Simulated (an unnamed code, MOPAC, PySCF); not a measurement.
Noncovalent pair: C2H2 (SMILES C#C) (first 4 atoms) with H4OSi (SMILES O[SiH3]); geometry from B3LYP-D3(BJ)/def2-TZVP.
(charge 0, multiplicity 1):
```xyz
10

C      0.13516     0.80274     0.53672
C      0.22527    -0.38890     0.45588
H      0.05846     1.86120     0.60605
H      0.30894    -1.44646     0.38109
O     -1.08684    -0.08232     3.46669
Si     0.20468    -0.02885     4.48981
H     -0.89740    -0.01015     2.52316
H      1.15983    -1.13719     4.23434
H     -0.34313    -0.15380     5.85591
H      0.95316     1.24847     4.36967
```

Interaction energies are E(AB) − E(A) − E(B) at the monomers' geometry in the complex; basis-set methods are counterpoise corrected.

Rows in 6-31G* carry no dispersion term and start afresh at each structure (6-31G* with six Cartesian d functions). The state reached by PM7 isn't checked; PM7 holds dispersion and hydrogen-bond terms.

Run with the unnamed code (Gaussian basis) for Hartree–Fock, density functionals and correlated methods; MOPAC for PM7 (differences of heats of formation); PySCF for 6-31G* rows.

### Question
What interaction energy does PM7 give?

### Answer
-65 meV

### Question
What interaction energy does B3LYP/6-31G* give?

### Answer
-110 meV

### Question
What is the computed interaction energy (HF/aug-cc-pV(T+d)Z)?

### Answer
-50 meV

The unnamed code is an electronic-structure program.
